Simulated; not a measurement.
Reactions of H$_{8}$OSi$_{2}$Sn (`O[SiH2][SiH2][SnH3]`).

Gas-phase electronic energies from the program, PBE0-D4/def2-TZVP geometries. CCSD(T)/CBS adds triple-zeta CCSD(T) − MP2 to the extrapolated MP2 energy (def2 sets, frozen cores). This one scheme is used for every species. Elements past krypton have def2 core potentials. For Sn outer-core shells are correlated without core-valence functions, which leaves a few kJ/mol of doubt a bond. Each species was taken in one conformer, which may not be the lowest.

Task: Order these by ΔE at CCSD(T)/CBS, lowest first. (Best estimate.)
A. `O[SiH2][SiH2][SnH3]` + CH₃NH₂ → `CN[SiH2]O` + `[SiH3][SnH3]`
B. `O[SiH2][SiH2][SnH3]` + `O[Si](O)(O)O` → `O[SiH2]O[Si](O)(O)O` + `[SiH3][SnH3]`
C. `O[SiH2][SiH2][SnH3]` + `O[SiH3]` → `O[SiH2][SiH2]O[SiH3]` + `[SnH4]`
D. `O[SiH2][SiH2][SnH3]` + H₂O → `O[SiH2][SiH2]O` + `[SnH4]`

Result: B (-1.37 eV), A (-0.68 eV), C (-0.56 eV), D (-0.34 eV).

Largest T1 diagnostic: 0.013, for `[SnH4]`.

Wall-clock times of runs on species here: PBE0-D4/def2-TZVP vibrational analysis (10 runs), 0.8 s to 4.1 min each. They ran on 2 to 4 threads of various AMD EPYC, Arm Neoverse and Intel Xeon processors (where recorded). Some shared hosts; development build.
